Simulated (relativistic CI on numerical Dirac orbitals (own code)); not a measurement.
## Electric-dipole transitions in Bk⁶⁹⁺

These numbers are calculated, not measured: Dirac-Coulomb-Breit CI, KLI orbitals optimised for each configuration, model QED (radiative potential, 1s self-energy scaled to tabulated hydrogen-like ionisation energies), unscaled Slater integrals (own radial code, finite nucleus).

Configuration list (outside the closed core [Ne]): 3s2.3p6.3d10, 3s2.3p6.3d9.4s, 3s2.3p6.3d9.4p, 3s2.3p6.3d9.4d, 3s2.3p5.3d10.4s, 3s2.3p6.3d9.4f, 3s2.3p5.3d10.4p, 3s2.3p6.3d8.4s2, 3s2.3p6.3d8.4s.4p, 3s2.3p5.3d10.4d, 3s2.3p6.3d9.5s, 3s2.3p6.3d8.4s.4d, 3s2.3p6.3d8.4p2, 3s2.3p5.3d10.4f, 3s.3p6.3d10.4s, 3s2.3p5.3d9.4s2, 3s2.3p6.3d9.5p, 3s2.3p6.3d8.4p.4d, 3s2.3p6.3d9.5d, 3s2.3p5.3d9.4s.4p, 3s.3p6.3d10.4p, 3s2.3p6.3d9.5f, 3s2.3p6.3d9.5g, 3s2.3p6.3d8.4d2, 3s2.3p5.3d9.4s.4d, 3s2.3p5.3d9.4p2, 3s.3p6.3d10.4d, 3s2.3p4.3d10.4s2, 3s.3p6.3d9.4s2, 3s2.3p5.3d10.5s, 3s2.3p6.3d9.6s, 3s2.3p5.3d9.4p.4d, 3s2.3p6.3d9.6p, 3s.3p6.3d10.4f, 3s2.3p5.3d10.5p, 3s2.3p6.3d9.6d. Levels of other configurations are missing.

```csv
λ vac (nm),Lower,Upper,A (s⁻¹),log gf,S velocity/length
0.20700,3s2.3p6.3d10 1S_0 [1],3s2.3p6.3d9.5f 1P°_1 [155],5.50e+14,0.03,0.95
0.21500,3s2.3p6.3d10 1S_0 [1],3s2.3p6.3d9.5f 1P°_1 [127],5.30e+14,0.04,0.95
0.26172,3s2.3p6.3d10 1S_0 [1],3s2.3p5.3d10.4d 1P°_1 [70],4.33e+14,0.13,0.98
0.27936,3s2.3p6.3d10 1S_0 [1],3s2.3p6.3d9.4f 1P°_1 [61],1.33e+15,0.67,0.95
0.29340,3s2.3p6.3d10 1S_0 [1],3s2.3p6.3d9.4f 1P°_1 [51],9.45e+14,0.56,0.95
0.61609,3s2.3p6.3d9.4p 3F°_4 [10],3s2.3p6.3d9.5d 3G_5 [105],3.19e+13,0.30,1.00
0.65553,3s2.3p6.3d9.4d 3G_4 [17],3s2.3p6.3d9.5f 3H°_5 [118],5.93e+13,0.62,0.99
0.68140,3s2.3p6.3d9.4d 3G_5 [25],3s2.3p6.3d9.5f 3H°_6 [122],6.40e+13,0.76,0.99
0.68294,3s2.3p6.3d9.4d 3F_4 [28],3s2.3p6.3d9.5f 3G°_5 [125],5.44e+13,0.62,0.99
0.75181,3s2.3p6.3d9.4f 3H°_4 [52],3s2.3p6.3d9.5g 3I_5 [165],1.10e+14,1.01,0.99
0.75244,3s2.3p6.3d9.4f 3H°_5 [38],3s2.3p6.3d9.5g 3I_6 [129],1.10e+14,1.08,0.99
0.75432,3s2.3p6.3d9.4f 3F°_3 [40],3s2.3p6.3d9.5g 3G_4 [133],7.76e+13,0.77,0.99
0.75488,3s2.3p6.3d9.4f 3G°_4 [41],3s2.3p6.3d9.5g 3H_5 [132],9.31e+13,0.94,1.00
0.75571,3s2.3p6.3d9.4f 3G°_3 [54],3s2.3p6.3d9.5g 3H_4 [167],9.77e+13,0.88,0.99
0.76089,3s2.3p6.3d9.4f 3H°_6 [46],3s2.3p6.3d9.5g 3I_7 [134],1.12e+14,1.16,0.99
0.76216,3s2.3p6.3d9.4f 3H°_5 [59],3s2.3p6.3d9.5g 3I_6 [169],1.12e+14,1.10,0.99
0.76363,3s2.3p6.3d9.4f 3F°_4 [48],3s2.3p6.3d9.5g 3G_5 [139],9.25e+13,0.95,0.99
0.76384,3s2.3p6.3d9.4f 3F°_3 [60],3s2.3p6.3d9.5g 3F_4 [170],9.71e+13,0.88,0.99
0.76420,3s2.3p6.3d9.4f 3G°_4 [62],3s2.3p6.3d9.5g 3H_5 [171],1.04e+14,1.00,0.99
0.76473,3s2.3p6.3d9.4f 3G°_5 [49],3s2.3p6.3d9.5g 3H_6 [138],1.01e+14,1.06,0.99
0.76524,3s2.3p6.3d9.4f 1F°_3 [50],3s2.3p6.3d9.5g 3F_4 [137],8.62e+13,0.83,0.99
1.8596,3s2.3p6.3d9.4p 3F°_3 [5],3s2.3p6.3d9.4d 3F_3 [19],3.87e+12,0.15,0.97
1.8676,3s2.3p6.3d9.4p 3P°_2 [4],3s2.3p6.3d9.4d 3D_2 [18],5.11e+12,0.13,0.97
1.8743,3s2.3p6.3d9.4p 3F°_2 [8],3s2.3p6.3d9.4d 3G_3 [32],6.71e+12,0.39,1.02
1.8766,3s2.3p6.3d9.4p 3F°_3 [5],3s2.3p6.3d9.4d 3G_4 [17],6.66e+12,0.50,1.02
2.0516,3s2.3p6.3d9.4s 3D_3 [2],3s2.3p6.3d9.4p 3D°_3 [13],3.07e+12,0.13,0.98
2.0766,3s2.3p6.3d9.4s 3D_2 [7],3s2.3p6.3d9.4p 3F°_3 [21],5.29e+12,0.38,1.03
2.0780,3s2.3p6.3d9.4s 3D_3 [2],3s2.3p6.3d9.4p 3F°_4 [10],5.26e+12,0.49,1.04
2.0802,3s2.3p6.3d9.4s 1D_2 [3],3s2.3p6.3d9.4p 1D°_2 [11],4.06e+12,0.12,0.99
3.9863,3s2.3p6.3d9.4p 3F°_4 [10],3s2.3p6.3d9.4d 3G_5 [25],9.12e+11,0.38,1.04
```

Terms are leading LS components. Brackets give the number of a level in order of energy, since labels repeat. The list gives strong lines, with weight on those to low levels, among the lowest 400 of 2285 levels, so that lines to higher ones, which can be the strongest, are missing. Levels whose partners in the same complex of configurations lie outside the list can be far off, and so can their lines. Rates are taken at the computed energies, electric ones in the length gauge. A velocity-to-length ratio far from 1 marks an uncertain rate.

At this charge energies of transitions that change n are usually good to better than 1 %, and those within a shell (Δn = 0) to a few per cent.

LS names give the leading component of a level, which can be under half, so a name can repeat, a term be missing and a line seem to break the LS rules.

The run behind this needed 4 s on one thread (processor not recorded).
